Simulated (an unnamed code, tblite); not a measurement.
Cost and result up the ladder for NbS(OMe)3 (C₃H₉NbO₃S) (17 atoms). The state is a singlet with charge 0. Geometry: PBE-D4/def2-SVP.

```xyz
17

Nb   -0.016   -0.083   -0.056
S    -0.356   -1.860   -1.272
O    -1.565    0.216    0.983
C    -2.859   -0.193    1.341
H    -3.166   -1.095    0.765
H    -3.587    0.623    1.140
H    -2.899   -0.435    2.426
O     0.305    1.368   -1.223
C     0.422    1.835   -2.542
H     0.286    1.006   -3.271
H     1.426    2.287   -2.700
H    -0.345    2.615   -2.742
O     1.484   -0.410    1.044
C     2.504   -1.289    1.442
H     2.429   -2.257    0.898
H     2.435   -1.487    2.534
H     3.500   -0.840    1.233
```

The unnamed code on 2 threads of AMD EPYC 7R13 on a shared host and a share (18 GiB) of an NVIDIA H100 80GB HBM3. Times are rough, summed over both states, and most runs start from the orbitals of an earlier one. PBE0-D4/def2-TZVP serves as the yardstick here, not as an exact answer. The other state is a doublet.

In the def2 sets Nb takes a core potential; there is no spin–orbit coupling. The xTB rows come from tblite. HOMO above LUMO, or a gap near zero within one spin, warns that the state may not be the lowest or that an electron is smeared out.

Raw xTB energies of ions are shifted by several eV.

```tsv
level	functions	vertical IE (eV)	difference from PBE0-D4/def2-TZVP (eV)	remarks
PBE-D4/def2-TZVP	317	8.81	-0.28	gap within one spin near zero (+1 doublet)
GFN2-xTB	51	13.44	4.36	–
BLYP-D4/def2-TZVP	317	8.70	-0.38	gap within one spin near zero (+1 doublet)
PBE0-D4/def2-TZVP (with forces)	317	9.08	0.00	–
GFN1-xTB	60	13.36	4.28	–
```

**Question.** Estimate how long each takes.

**Answer.** PBE-D4/def2-TZVP 21 s; BLYP-D4/def2-TZVP 21 s; PBE0-D4/def2-TZVP (with forces) 38 s. On shared hardware such times vary by a factor of up to 3.

Timing: PBE0-D4/def2-TZVP single point in the unnamed code (2 runs), 7 to 31 s each on one NVIDIA H100 GPU, with 2 threads. The machines and some GPUs were shared, and the unnamed code was a development build.
